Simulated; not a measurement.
Reactions of `CBCBC`.

Calculated with an electronic-structure code (gas phase, PBE0-D4/def2-TZVP geometries, no zero-point term in ΔE). CBS: MP2 limit from def2 TZ/QZ plus the TZ coupled-cluster correction, frozen cores. This one scheme is used for every species, atoms too. For atomizations the MP2-based limit and the directly extrapolated one differ by several kJ/mol either way, and by 10 to 25 for some Ge, Se and Sn compounds, so smaller differences from it don't rank the levels. DFT in def2-TZVPP. No spin–orbit coupling; open shells (•) take unrestricted orbitals. Spin–orbit coupling would lower the free atoms: a little for B, C. For Br outer-core shells are correlated without core-valence functions, so the limit isn't a true one: a few kJ/mol of doubt a bond, and 10 to 20 or more in all where bonds break to atoms. Scalar relativity is left out up to krypton. Each species was taken in one conformer, which may not be the lowest. Close contacts that the SMILES don't draw, and that count in the energies: Cl···B 2.39 Å in `CBC(F)Cl`; Br···B 2.47 Å in `CBCBr`.

```
                                             reaction  CCSD(T)/CBS(def2) (kJ/mol)
                        `CBCBC` + H₂O → `CBCBO` + CH₄                        -137
      `CBCBC` + `O[SiH](O)S` → `CO[SiH](O)S` + `BCBC`                         107
                `CBCBC` + `FCCl` → `CBC(F)Cl` + `CBC`                           ?
                     `CBCBC` + CH₃SH → `CBCSC` + `BC`                           ?
                          `CBCBC` + H₂ → `BCBC` + CH₄                           ?
          `CBCBC` + `O[SiH2]F` → `CBO[SiH2]F` + `CBC`                        -117
      `CBCBC` + `[SiH3]CCBr` → `CBCC[SiH3]` + `CBCBr`                          19
                        `CBCBC` → 2 B• + 3 C• + 10 H•                        5744
      `CBCBC` + `CN[SiH2]S` → `CN(C)[SiH2]S` + `BCBC`                          73
`CBCBC` + `O[SiH2][SiH3]` → `CBO[SiH2][SiH3]` + `CBC`                        -120
```

Fill in the missing values. (An estimate is asked.)

The program gave: `CBCBC` + `FCCl` → `CBC(F)Cl` + `CBC`: +8.4 kJ/mol; `CBCBC` + CH₃SH → `CBCSC` + `BC`: +66.1 kJ/mol; `CBCBC` + H₂ → `BCBC` + CH₄: -15.5 kJ/mol.

Largest T1 diagnostic: 0.014, for B•.

Wall-clock times of runs on species here (2 to 16 atoms): PBE0-D4/def2-TZVPP single point (23 runs), 0.05 to 5.5 s each on 2 to 4 threads; PBE0-D4/def2-TZVP relaxation (22 runs), 0.15 s to 3.9 min each on 2 to 4 threads; CCSD(T)/def2-TZVPP single point (23 runs), 0.1 s to 18 min each on 2 to 4 threads, plus one NVIDIA H100 GPU for one of the runs; PBE0-D4/def2-TZVP vibrational analysis (17 runs), 0.15 s to 4.1 min each on 2 to 4 threads. They ran on various AMD EPYC, Arm Neoverse and Intel Xeon processors (where recorded). Some hosts and some GPUs were shared with other jobs. The program was a development build.
